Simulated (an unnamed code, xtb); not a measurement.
**C4H6FNSe: which of two isomers lies lower**

Structure X is `C[C@H](F)[Se]CC#N`, a singlet and structure Y is `N#C[C@H](CF)C[SeH]`, a singlet. Both are isolated molecules in the gas phase, relaxed with B3LYP/def2-SVP; each stands in its lowest conformer found.

Quicker runs give these differences E(Y) − E(X): GFN2-xTB +0.058 eV; HF/STO-3G +0.257 eV (at GFN2-xTB geometries); r2SCAN-D4/def2-SVP +0.078 eV (at GFN2-xTB geometries).

Task: Estimate E(Y) − E(X) at the level CCSD(T)/def2-SVP + ΔMP2/def2-TZVPP.

Result: Not settled: CCSD(T)/def2-SVP + ΔMP2/def2-TZVPP gives E(Y) − E(X) = +0.054 eV, but this leans on the basis-set step: CCSD(T) alone gives −0.106 eV.

Level by level:

```json
{"level": "GFN2-xTB", "geometry": "GFN2-xTB", "E(Y) − E(X) (eV)": "+0.058", "departure from the last row (eV)": "+0.004", "job, with rough time for the two": "optimisation"}
{"level": "HF/STO-3G", "geometry": "GFN2-xTB", "E(Y) − E(X) (eV)": "+0.257", "departure from the last row (eV)": "+0.202", "job, with rough time for the two": "single point, 1.2 s"}
{"level": "r2SCAN-D4/def2-SVP", "geometry": "GFN2-xTB", "E(Y) − E(X) (eV)": "+0.078", "departure from the last row (eV)": "+0.024", "job, with rough time for the two": "single point, 5.3 s"}
{"level": "B3LYP/def2-SVP", "geometry": "B3LYP/def2-SVP", "E(Y) − E(X) (eV)": "+0.075", "departure from the last row (eV)": "+0.021", "job, with rough time for the two": "optimisation, 1.8 min"}
{"level": "HF/def2-SVP", "geometry": "B3LYP/def2-SVP", "E(Y) − E(X) (eV)": "−0.118", "departure from the last row (eV)": "−0.173", "job, with rough time for the two": "part of the CCSD(T) run"}
{"level": "MP2/def2-SVP", "geometry": "B3LYP/def2-SVP", "E(Y) − E(X) (eV)": "−0.085", "departure from the last row (eV)": "−0.139", "job, with rough time for the two": "part of the CCSD(T) run"}
{"level": "CCSD(T)/def2-SVP", "geometry": "B3LYP/def2-SVP", "E(Y) − E(X) (eV)": "−0.106", "departure from the last row (eV)": "−0.160", "job, with rough time for the two": "single point"}
{"level": "CCSD(T)/def2-SVP + ΔMP2/def2-TZVPP", "geometry": "B3LYP/def2-SVP", "E(Y) − E(X) (eV)": "+0.054", "departure from the last row (eV)": "", "job, with rough time for the two": "single point, 3.2 min"}
```

As drawn, Y has 1 C–C, 1 Se–H in place of 1 C–Se, 1 C–H.

HF/def2-SVP, MP2/def2-SVP, CCSD(T)/def2-SVP put the two in the other order. The largest departure from CCSD(T)/def2-SVP + ΔMP2/def2-TZVPP is that of HF/STO-3G, 0.202 eV. The last row adds to CCSD(T) the change of the MP2 difference between the two basis sets, here +0.160 eV, a large step that makes the value less sure.

With thermal terms from frequencies at re-optimised GFN2-xTB minima (ideal gas, soft modes damped towards free rotors, one conformer each, 298.15 K, 1 atm): the zero-point term adds −0.046 eV; ΔH is −0.003 and ΔG +0.013 eV.

The correlated steps freeze 15 core orbitals; the filled d shell of Se is correlated, in a basis made for valence electrons. Run with the unnamed code, xtb 6.7.1; the last row on 2 threads of Intel(R) Xeon(R) Processor @ 2.70GHz on a shared host.
